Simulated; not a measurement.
`C=[N][AlH][SiH3]` + `OCCO` → `OCCO[SiH3]` + `C=[N][AlH2]`  (cleavage of the Si–Al bond)

Isolated molecules relaxed with PBE0-D4/def2-TZVP; ΔE leaves out vibrations. CCSD(T)/CBS adds triple-zeta CCSD(T) − MP2 to the extrapolated MP2 energy (def2 sets, frozen cores). This one scheme is used for every species. One conformer a species, not always the lowest.

| level | ΔE (eV) |
| --- | --- |
| SCS-MP2/def2-TZVPP | -0.95 |
| MP2/def2-QZVPP | -0.93 |

**Question.** What does CCSD(T)/CBS give? (Estimate.)

**Answer.** The calculation gave: -0.82 eV. The listed levels differ from it by -0.13, -0.11 eV.

Largest T1 diagnostic among the species: 0.015.

From PBE to PBE0 (25 % exact exchange), in def2-TZVPP and without D4, ΔE moves by −0.08 eV. In def2-TZVPP, CCSD(T) changes the Hartree–Fock value by +0.25 eV (the triples alone add +0.03 eV) and MP2 changes it by +0.14 eV.

CCSD(T)/CBS has its own doubt, a few kJ/mol and more with outer-core shells, so smaller differences from it don't rank the levels.

Wall-clock times of runs on species here: PBE0-D4/def2-TZVP vibrational analysis (2 runs), 51 s to 2.1 min each. They ran on 2 threads of Arm Neoverse V1 or Intel Xeon 6975P-C. Shared hosts; development build.
